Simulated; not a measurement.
The numbers below are computed, except where a source is named.
Question: All-electron atom: neutral meitnerium in [Rn] 5f11 6d10 7s2 (a chosen configuration; the ground configuration is not known). Code: a radial shooting solver on a logarithmic mesh with Libxc functionals. Model: scalar-relativistic Kohn-Sham, PBE, spin-polarised, spherical densities, point nucleus; open shells are filled with parallel spins first (spin-orbit coupling, left out, can overturn this in heavy ions). Some entries of the table are withheld. Estimate them.

orbital  occ.  eigenvalue (eV)  <r^2> (bohr^2)
1s up       1        -179663.2       0.0001529
1s down     1        -179663.2       0.0001529
2s up       1        -36111.15        0.002235
2s down     1        -36111.12        0.002235
2p up       3        -27472.74        0.002286
2p down     3        -27472.69        0.002286
3s up       1        -9614.256         0.01452
3s down     1        -9613.505         0.01452
3p up       3        -7304.827         0.01722
3p down     3        -7303.982         0.01721
3d up       5        -5857.729         0.01465
3d down     5        -5857.043         0.01464
4s up       1        -2716.594         0.06507
4s down     1        -2716.097         0.06507
4p up       3        -1970.154         0.08170
4p down     3        -1969.761         0.08169
4d up       5        -1419.060         0.08810
4d down     5        -1418.609         0.08807
4f up       7        -896.1039         0.08030
4f down     7        -895.3775         0.08027
5s up       1        -699.1472          0.2534
5s down     1        -697.1246          0.2530
5p up       3        -452.7389          0.3374
5p down     3        -450.2341          0.3370
5d up       5        -253.5163          0.4329
5d down     5        -250.8468          0.4330
6s up       1        -125.9519           1.046
6s down     1        -124.1680           1.054
5f up       7              (1)          0.6417
5f down     4              (2)          0.6470
6p up       3         -58.5361             (3)
6p down     3         -57.4997             (4)
7s up       1          -8.6842           7.421
7s down     1          -8.5829           7.513
6d up       5          -8.5411           3.695
6d down     5          -8.1982           3.783

Answer: 
(1) 5f up eigenvalue (eV): -68.9273
(2) 5f down eigenvalue (eV): -66.4025
(3) 6p up <r^2> (bohr^2): 1.630
(4) 6p down <r^2> (bohr^2): 1.647

Timing: the run behind this took 0.53 s of wall time on one thread (processor not recorded).
